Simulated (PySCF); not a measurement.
Computed with PBE-D3(BJ)/def2-TZVP // PBE0-D3(BJ)/def2-SVP (PySCF). Gas-phase values, no solvent. One relaxed conformer stands for a flexible species; it need not be the lowest. Excitations are Tamm–Dancoff values on a coarser integration grid. The basis has no diffuse functions, so Rydberg states are missing or too high.

Reference species: [Al(Cl)3(H2O)] (neutral, multiplicity 1).

```
Property               Result
-------------------  --------
T1 excitation (TDA)   5.59 eV
LUMO                 -1.71 eV
```

Changed species: [Al(Cl)3(CH3CN)] (adduct with CH3CN; the reference has adduct with H2O).

Question: Give the shifts of the T1 excitation (TDA) and LUMO.

Answer: the T1 excitation (TDA) decreases by 1.37 eV, to 4.22 eV; the LUMO decreases by 0.84 eV, to -2.55 eV.
